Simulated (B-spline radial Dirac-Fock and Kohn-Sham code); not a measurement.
# Ionisation of each subshell: At⁵⁰⁺

System: astatine as At⁵⁰⁺, 1s2 2s2 2p6 3s2 3p6 3d10 4s2 4p5; nuclear rms radius 5.5391 fm (A = 210).

Input file task.json (cfg lists n, l and occupation; rrms is the nuclear radius in fm):

```json
{"items": [{
  "Z": 85,
  "q": 50,
  "cfg": [[1, 0, 2], [2, 0, 2], [2, 1, 6], [3, 0, 2], [3, 1, 6], [3, 2, 10], [4, 0, 2], [4, 1, 5]],
  "A": 210,
  "rrms": 5.5391,
  "do": ["binding"]
}]}
```

Command: `python xray_run.py task.json out`

These are calculated numbers from a B-spline atomic structure program; the model is multi-electron Dirac-Fock with separately optimised hole states, Breit and Lamb-shift corrections added in first order. The model has no electron correlation. Energies are counted from the vacuum level. Subshells whose hole state is unreliable or did not converge are left out.

All terms are in eV, carry their sign (relaxation lowers the binding energy) and add up to the binding energy; ⟨r⟩ is the mean radius of the orbital in the initial state.

```
  subshell  −ε (Koopmans)  relaxation    Gaunt  retardation  self-energy  vacuum polarisation  binding energy  ⟨r⟩ (bohr)
    K (1s)        99039.5      -61.03  -406.50        38.95      -249.54                55.87         98417.2       0.015
   L1 (2s)        20267.0      -23.80   -48.60         3.76       -38.83                 8.27         20167.8       0.063
L2 (2p1/2)        19565.8      -28.59   -80.81         8.06        -2.03                 0.69         19463.1       0.052
   M1 (3s)         6903.0       -5.21   -10.47         0.88        -9.37                 1.96          6880.8       0.163
M2 (3p1/2)         6593.9       -6.02   -17.05         1.54        -0.71                 0.18          6571.9       0.153
M4 (3d3/2)         5490.7       -6.73    -7.99         0.80         0.63                -0.09          5477.4       0.146
M5 (3d5/2)         5361.2       -6.24    -5.78         0.87         0.29                -0.09          5350.3       0.151
   N1 (4s)         3255.1       -0.64    -3.50         0.37        -3.05                 0.64          3248.9       0.327
 N2,3 (4p)         2978.8       -0.65    -4.27         0.82        -0.28                 0.00          2974.4       0.345
```

For the deepest level, K (1s), the Breit terms make up -0.373 % of the binding energy, QED -0.197 % and orbital relaxation -0.062 %.

Spin-orbit splittings: 3d 127.1 eV.

Going to the tabulated ground configuration of the next ion removes an electron from N2,3 (4p), computed at 2974.4 eV. NIST lists 2905 ± 4 eV as the ionisation energy of this species (theoretical), -69.40 eV from the computed value. Where a p, d or f shell is open in either ion the computed value averages over both j values and all terms, while the table refers to the lowest levels; that difference holds spin-orbit splitting (largest in heavy or highly charged ions), term energies where several electrons share open shells, and correlation, and it can reach 10 % or more.
